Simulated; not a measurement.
Species: Bk3+. Configuration: [Rn] 5f7 6f1 (not the ground configuration). All-electron calculation, Dirac Kohn-Sham, PBE, spin-unpolarised, spherical densities, point nucleus; open shells fill j = l - 1/2 first. Program: a radial shooting solver on a logarithmic mesh with Libxc functionals.

Radial electron density D(r) = 4 pi r^2 rho(r):

r (bohr),D(r) (e/bohr)
0.000517,13.61
0.0007177,20.78
0.0009883,30.96
0.001372,45.61
0.001889,64.72
0.002623,89.05
0.003641,116.0
0.005014,139.9
0.00696,154.2
0.009585,152.8
0.01331,140.1
0.01847,136.3
0.02544,158.7
0.03531,188.1
0.04863,179.0
0.06751,154.5
0.09371,178.2
0.1291,174.4
0.1792,121.4
0.2467,135.4
0.3425,108.5
0.4754,53.17
0.6547,44.82
0.9089,28.33
1.252,15.67
1.738,7.113
2.412,1.617
3.322,0.3661
4.611,0.2618
6.35,0.09902
8.815,0.009588
12.24,0.0001400

D(r) has 4 maxima, at r = 0.00791, 0.0389, 0.109, 0.267 bohr, and minima at 0.0168, 0.0686, 0.193 bohr, inside which lie 2.11, 10.84, 30.26 electrons.

Run time: the run behind this needed 0.26 s of wall time on one thread (processor not recorded).
